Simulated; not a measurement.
Ir IV, 74 electrons, occupied as [Xe] 4f14 5d5.75 6d0.25 (fractional occupations, a model configuration).

All-electron calculation, Dirac Kohn-Sham, PBE, spin-unpolarised, spherical densities, point nucleus; open shells fill j = l - 1/2 first. Program: a radial shooting solver on a logarithmic mesh with Libxc functionals.

Energy parts (Ry):
| part | energy |
|---|---|
| total | -35711.5447 |
| kinetic | 40711.4478 |
| electron-nucleus | -89465.5374 |
| Hartree | 13738.3475 |
| exchange-correlation | -695.8027 |

Orbitals (lengths in bohr, moments of r in powers of bohr; <r^-3> diverges for s and p1/2; r(90%) holds 90 % of the orbital's charge):
1s1/2: occ. 2; eigenvalue (Ry) -5589.911; r(90%) 0.0318
2s1/2: occ. 2; eigenvalue (Ry) -979.1259; r(90%) 0.114
2p1/2: occ. 2; eigenvalue (Ry) -937.9032; r(90%) 0.100
2p3/2: occ. 4; eigenvalue (Ry) -818.2611; r(90%) 0.111; <r^-3> 18750
3s1/2: occ. 2; eigenvalue (Ry) -230.8635; r(90%) 0.279
3p1/2: occ. 2; eigenvalue (Ry) -212.4246; r(90%) 0.271
3p3/2: occ. 4; eigenvalue (Ry) -186.2270; r(90%) 0.292; <r^-3> 4312
3d3/2: occ. 4; eigenvalue (Ry) -155.4964; r(90%) 0.265; <r^-3> 750.2
3d5/2: occ. 6; eigenvalue (Ry) -149.8363; r(90%) 0.271; <r^-3> 628.6
4s1/2: occ. 2; eigenvalue (Ry) -51.17289; r(90%) 0.608
4p1/2: occ. 2; eigenvalue (Ry) -43.39667; r(90%) 0.620
4p3/2: occ. 4; eigenvalue (Ry) -37.20074; r(90%) 0.668; <r^-3> 1022
4d3/2: occ. 4; eigenvalue (Ry) -24.46945; r(90%) 0.706; <r^-3> 158.0
4d5/2: occ. 6; eigenvalue (Ry) -23.31949; r(90%) 0.722; <r^-3> 129.5
4f5/2: occ. 6; eigenvalue (Ry) -7.12938; r(90%) 0.861; <r^-3> 25.75
4f7/2: occ. 8; eigenvalue (Ry) -6.89994; r(90%) 0.874; <r^-3> 24.50
5s1/2: occ. 2; eigenvalue (Ry) -9.61340; r(90%) 1.40
5p1/2: occ. 2; eigenvalue (Ry) -7.16393; r(90%) 1.53
5p3/2: occ. 4; eigenvalue (Ry) -6.15199; r(90%) 1.67; <r^-3> 164.4
5d3/2: occ. 4; eigenvalue (Ry) -2.87086; r(90%) 2.28; <r^-3> 15.23
5d5/2: occ. 1.75; eigenvalue (Ry) -2.76274; r(90%) 2.35; <r^-3> 12.24
6d3/2: occ. 0.25; eigenvalue (Ry) -1.02787; r(90%) 5.96; <r^-3> 2.168
6d5/2: occ. 0; eigenvalue (Ry) -1.01216; r(90%) 6.05; <r^-3> 1.818

The highest occupied level is 6d3/2 at -13.985 eV. Summed over all electrons, <r^2> = 41.01 bohr^2, which gives a Langevin (diamagnetic) susceptibility term of -32.5 x 10^-6 cm^3/mol. The density falls to 0.001 e/bohr^3 at r = 3.55 bohr.

The calculation behind this took 0.19 s (wall time) on one thread (processor not recorded).
